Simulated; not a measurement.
All-electron atom: Fr2+ in [Hg] 6p4 7f1 (not the ground configuration).

Calculated with a radial shooting solver on a logarithmic mesh with Libxc functionals: scalar-relativistic Kohn-Sham, PBEsol, spin-unpolarised, spherical densities, point nucleus.

Energy parts (eV):
total: -659888.82
kinetic: 760339.67
electron-nucleus: -1656313.15
Hartree: 247538.09
exchange-correlation: -11453.42

Orbitals (lengths in bohr, moments of r in powers of bohr):
orbital  occ.  eigenvalue (eV)   <1/r>      <r>
1s          2        -101412.0   111.6  0.01479
2s          2        -18572.80   26.25  0.06219
2p          6        -15698.14   22.50  0.05720
3s          2        -4600.046   9.706   0.1605
3p          6        -3790.318   8.637   0.1635
3d         10        -3028.648   8.064   0.1484
4s          2        -1131.502   4.211   0.3502
4p          6        -866.5780   3.747   0.3752
4d         10        -580.1826   3.380   0.3914
4f         14        -269.2169   3.019   0.3971
5s          2        -246.6152   1.844   0.7493
5p          6        -168.2744   1.590   0.8469
5d         10         -82.2181   1.276    1.030
6s          2         -51.6927  0.7615    1.708
6p          4         -33.8807  0.6156    2.075
7f          1          -3.9197  0.1277    11.35

The highest occupied level is 7f at -3.920 eV. The density falls to 0.001 e/bohr^3 at r = 3.85 bohr.

Run time: the run behind this took 0.21 s (wall time) on one thread of Intel Xeon Platinum 8375C. The host was shared, so the time is rough.
